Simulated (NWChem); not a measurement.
```tsv
	SMILES	formula	geometry optimised at
A	O=C(O)[SiH](F)F	CH2F2O2Si	B3LYP/6-31G* (spherical d)
B	[SiH3]/C=C/[SiH3]	C2H8Si2	PBE0/def2-SVP
C	O=CSCC#C	C4H4OS	PBE0/def2-SVP
D	F[SiH2]S[SiH2]F	Si2H4SF2	PBE0/def2-SVP
```

Question: Rank by dipole moment, lowest first, as NWChem gives it at PBE0/6-311G**. Flexible species stand in one conformer each, which need not be the lowest.

Answer: B (0.00 D), D (0.27 D), A (2.89 D), C (3.44 D)
